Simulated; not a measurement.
Consider the formal exchange of groups at the Si–F bond: `F[Si](Cl)(Cl)S[SiH2]Cl` + `FC(F)Cl` → `Cl[SiH2]S[Si](Cl)(Cl)Cl` + `FC(F)F`.

Program: an electronic-structure code. Geometries: PBE0-D4/def2-TZVP. ΔE: electronic, gas phase. CBS: MP2 limit from def2 TZ/QZ plus the TZ coupled-cluster correction, frozen cores. This one scheme is used for every species. DFT in def2-TZVPP. Each species was taken in one conformer, which may not be the lowest.

Question: Is it downhill or uphill in electronic energy at CCSD(T)/CBS, and by how much? (Estimate.)

Answer: the program gave: Uphill: ΔE = +4.0 kcal/mol.

Question: What do these levels give: r2SCAN-D4, PBE, r2SCAN, HF/def2-TZVPP, MP2/def2-TZVPP, MP2/CBS(def2)? (An estimate is asked.)

Answer: the program gave: r2SCAN-D4 3.7, PBE 4.0, r2SCAN 4.0, HF/def2-TZVPP 2.8, MP2/def2-TZVPP 2.7, MP2/CBS(def2) 3.3 kcal/mol.

Largest T1 diagnostic among the species: 0.012.

From PBE to PBE0 (25 % exact exchange), in def2-TZVPP and without D4, ΔE moves by −1.1 kcal/mol. The D4 term adds −2.0 kcal/mol with B3LYP and −1.1 kcal/mol with PBE0; it sums over pairs of atoms, weighted by their polarisabilities, and B3LYP, whose exchange is more repulsive, gets the larger term.

B3LYP here is the variant with VWN-RPA as its local correlation; programs differ in this.

Wall-clock times of runs on species here: PBE0-D4/def2-TZVP relaxation (4 runs), 3.8 to 56 s each. They ran on 2 to 4 threads of AMD EPYC 7R13 or Arm Neoverse V2 (where recorded), plus one NVIDIA H100 GPU for 2 of the runs. Some shared hosts and GPUs; development build.
